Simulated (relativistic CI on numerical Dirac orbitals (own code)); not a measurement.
**Inner-shell lines of Co XVI**

Computed by Dirac-Coulomb-Breit CI, KLI orbitals optimised for each configuration, model QED, unscaled Slater integrals (own radial code, finite nucleus).

Configurations in the expansion (outside the closed core 1s2 2p6): 2s2 3s2, 2s 3s2 3p, 2s 3s2 4p, 2s2 3s 3p, 2s 3s 3p2, 2s 3s 3p 4p. Levels of other configurations are missing.

The table holds the strongest lines. The upper levels have an inner-shell vacancy. Auger decay, open to those above the ionisation limit, is not computed, and radiative decays to configurations outside the model are missing too. Absolute energies can be off by a few tenths of a per cent, and with unscaled integrals term splittings come out 10 to 25 % too wide, so close lines can change order. LS names give the leading component, which can be well under half, for lower levels too. Brackets number the levels in order of energy.

| λ (Å) | Upper | Lower | A (s⁻¹) | gA (s⁻¹) |
| --- | --- | --- | --- | --- |
| 12.9822 | 2s 3s 3p2 1D_2 [20] | 2s2 3s 3p 1P°_1 [5] | 2.96e+12 | 1.48e+13 |
| 12.9715 | 2s 3s 3p2 3P_1 [14] | 2s2 3s 3p 3P°_2 [4] | 3.58e+12 | 1.08e+13 |
| 12.9549 | 2s 3s 3p2 3P_0 [13] | 2s2 3s 3p 3P°_1 [3] | 9.74e+12 | 9.74e+12 |
| 12.9504 | 2s 3s 3p2 3P_2 [15] | 2s2 3s 3p 3P°_2 [4] | 6.38e+12 | 3.19e+13 |
| 12.9427 | 2s 3s 3p2 3P_1 [14] | 2s2 3s 3p 3P°_1 [3] | 2.36e+12 | 7.07e+12 |
| 12.9308 | 2s 3s 3p2 3P_1 [14] | 2s2 3s 3p 3P°_0 [2] | 3.86e+12 | 1.16e+13 |
| 12.9217 | 2s 3s 3p2 3P_2 [15] | 2s2 3s 3p 3P°_1 [3] | 3.33e+12 | 1.66e+13 |
| 12.9081 | 2s 3s 3p2 3P_1 [22] | 2s2 3s 3p 1P°_1 [5] | 2.16e+12 | 6.48e+12 |
| 12.9002 | 2s 3s2 3p 1P°_1 [9] | 2s2 3s2 1S_0 [1] | 6.66e+12 | 2.00e+13 |
| 12.8822 | 2s 3s 3p2 1P_1 [24] | 2s2 3s 3p 1P°_1 [5] | 9.24e+12 | 2.77e+13 |
| 12.8761 | 2s 3s 3p2 3D_2 [17] | 2s2 3s 3p 3P°_2 [4] | 1.78e+12 | 8.92e+12 |
| 12.8757 | 2s 3s 3p2 3D_3 [18] | 2s2 3s 3p 3P°_2 [4] | 3.75e+12 | 2.62e+13 |
| 12.85 | 2s 3s 3p2 3D_1 [16] | 2s2 3s 3p 3P°_1 [3] | 1.85e+12 | 5.54e+12 |
| 12.8477 | 2s 3s 3p2 3D_2 [17] | 2s2 3s 3p 3P°_1 [3] | 1.98e+12 | 9.88e+12 |
| 12.7849 | 2s 3s 3p2 3S_1 [19] | 2s2 3s 3p 3P°_2 [4] | 2.10e+12 | 6.30e+12 |
| 10.4267 | 2s 3s 3p 4p 3D_2 [43] | 2s2 3s 3p 3P°_2 [4] | 1.05e+12 | 5.23e+12 |
| 10.4164 | 2s 3s 3p 4p 3D_3 [44] | 2s2 3s 3p 3P°_2 [4] | 2.14e+12 | 1.50e+13 |
| 10.4033 | 2s 3s 3p 4p 1P_1 [62] | 2s2 3s 3p 1P°_1 [5] | 1.93e+12 | 5.78e+12 |
| 10.3927 | 2s 3s 3p 4p 1D_2 [63] | 2s2 3s 3p 1P°_1 [5] | 1.77e+12 | 8.87e+12 |
| 10.3835 | 2s 3s2 4p 1P°_1 [29] | 2s2 3s2 1S_0 [1] | 2.49e+12 | 7.48e+12 |

The calculation behind this took 0.37 s of wall time on one thread (processor not recorded).
